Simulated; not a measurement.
Input:
A basis named .json is the Basis Set Exchange file of that set.

Input:
```yaml
crystal:
  periodic: [false, false, false]
  atoms:
    - {symbol: Ge, position_ang: [-0.00516926, 0.00502527, 0.57294344]}
    - {symbol: Cl, position_ang: [1.21986904, 1.42802193, -0.54084538]}
    - {symbol: Cl, position_ang: [-1.21013866, -1.43748127, -0.53763638]}
basis:
  gaussian:
    orbitals: def2-QZVPPD.json
hamiltonian:
  xc: hf
total_charge: -1
magnetization: {spin_polarized: true, initial_magnetization: 1}
```

**Question.** What final total energy does it print?

**Answer.** -2994.57186 Eh (HF/def2-QZVPPD). The basis has 253 functions.

This state (charge -1, doublet) is run at the relaxed geometry of the species with charge 0 and multiplicity 3.
